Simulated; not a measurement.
A set of 12 reactions (redistribution), with CCSD(T)/CBS values in kJ/mol:

```csv
reaction,ΔE
`[F][Zr]([F])([F])[Cl]` + `FB(F)c1ccccc1` → `[F][Zr]([F])([F])[c]1ccccc1` + `FB(F)Cl`,147.3
`[GeH3][SeH]` + `CN[CH2][AlH][NH2]` → `CN[CH2][GeH3]` + `[NH2][AlH][SeH]`,-65.6
`[NH2][Ga]([NH2])[SH]` + `[F][Al]1[CH2][SiH2]1` → `[NH2][Ga]([NH2])[F]` + `[SH][Al]1[CH2][SiH2]1`,60.8
`[CH3][Cd][CH3]` + `CC(C)[Te]B(O)O` → `[CH3][Cd][CH](C)C` + `C[Te]B(O)O`,33.9
`[CH3][AlH][NH][AlH2]` + `F[SiH2]I` → `[CH3][AlH][I]` + `F[SiH2][NH][AlH2]`,-56.8
`[NH2][GaH][OH]` + `[CH3][AlH][CH]=N` → `N=[CH][GaH][NH2]` + `[CH3][AlH][OH]`,-79.0
`OP[SiH3]` + `ClC[SiH2][SbH2]` → `O[PH][SbH2]` + `[SiH3][SiH2]CCl`,14.6
`[NH2][Ga]([NH2])[SH]` + `C[O][SnH2][Br]` → `[NH2][Ga]([NH2])[Br]` + `C[O][SnH2][SH]`,6.6
`[CH3][Cd][CH3]` + `[OH][Zr]([OH])([OH])[SH]` → `[CH3][Cd][SH]` + `[CH3][Zr]([OH])([OH])[OH]`,17.2
`C[Si](S)(Cl)Cl` + `C#CC[TeH]` → `C#C[Si](C)(Cl)Cl` + `SC[TeH]`,53.8
`[SiH3]O[Si]O[SiH3]` + `[Br][InH][Br]` → `[SiH3]O[Si]Br` + `[SiH3][O][InH][Br]`,96.4
`[CH3][Cd][CH3]` + `NB(S)O[SiH3]` → `[CH3][Cd][SH]` + `CB(N)O[SiH3]`,-69.5
```

Isolated molecules relaxed with PBE0-D4/def2-TZVP; ΔE leaves out vibrations. CBS: MP2 limit from def2 TZ/QZ plus the TZ coupled-cluster correction, frozen cores. Functionals use def2-TZVPP. B3LYP here is the variant with VWN-RPA as its local correlation; programs differ in this. def2 core potentials past Kr. For Br, Cd, Ga, Ge, I, In, Sb, Se, Sn, Te, Zr outer-core shells are correlated without core-valence functions, which leaves a few kJ/mol of doubt a bond. Scalar relativity is left out up to krypton. One conformer a species, not always the lowest.

**Question.** Give the mean, mean absolute and largest difference (level minus CCSD(T)/CBS, kJ/mol) for: PBE-D4, r2SCAN-D4, B3LYP-D4, ωB97M-V, B2PLYP, PBE, r2SCAN, B3LYP, MP2/def2-TZVPP, SCS-MP2/def2-TZVPP, CCSD/def2-TZVPP, CCSD(T)/def2-TZVPP, HF/def2-QZVPP, MP2/def2-QZVPP. (An estimate is asked.)

**Answer.** The program gave:
| level | mean | mean absolute | largest |
| --- | --- | --- | --- |
| PBE-D4 | 0.7 | 6.5 | 11.7 |
| r2SCAN-D4 | 0.9 | 4.3 | 7.9 |
| B3LYP-D4 | 1.3 | 4.1 | 11.5 |
| ωB97M-V | 1.2 | 2.7 | 9.2 |
| B2PLYP | 0.7 | 3.6 | 5.8 |
| PBE | 0.2 | 6.2 | -10.2 |
| r2SCAN | 0.8 | 4.4 | -7.8 |
| B3LYP | 0.5 | 4.9 | 8.9 |
| MP2/def2-TZVPP | 1.3 | 4.3 | 14.3 |
| SCS-MP2/def2-TZVPP | 0.4 | 3.7 | 10.1 |
| CCSD/def2-TZVPP | -0.1 | 2.9 | 7.6 |
| CCSD(T)/def2-TZVPP | 0.1 | 3.3 | 9.1 |
| HF/def2-QZVPP | -0.3 | 10.4 | 31.2 |
| MP2/def2-QZVPP | 1.3 | 2.7 | 8.7 |

The largest T1 diagnostic in the set is 0.017, for `[F][Zr]([F])([F])[Cl]` (customary mark 0.02).

CCSD(T)/CBS is a level of theory with its own doubt, and the functionals carry their triple-zeta basis error, so these figures describe this set and don't rank the functionals.

Wall-clock times of runs on species here (4 to 16 atoms): PBE-D4/def2-TZVPP single point (44 runs), 1.1 to 14 s each on 2 to 4 threads, plus one NVIDIA H100 GPU for 4 of the runs; B3LYP-D4/def2-TZVPP single point (44 runs), 1.7 to 20 s each on 2 to 4 threads, plus one NVIDIA H100 GPU for 4 of the runs; B97M-V/def2-TZVPP single point (39 runs), 2.5 to 28 s each on 2 to 4 threads, plus one NVIDIA H100 GPU for 4 of the runs; MP2/def2-QZVPP single point (43 runs), 2.4 to 59 s each on 2 to 4 threads, plus one NVIDIA H100 GPU for 6 of the runs; CCSD(T)/def2-QZVPP single point, 27 s on one NVIDIA H100 GPU, with 2 threads; PBE0-D4/def2-TZVP vibrational analysis (39 runs), 17 s to 5.1 min each on 2 to 4 threads, plus one NVIDIA H100 GPU for 6 of the runs. They ran on various AMD EPYC, Arm Neoverse and Intel Xeon processors (where recorded). Some hosts and some GPUs were shared with other jobs. The program was a development build.
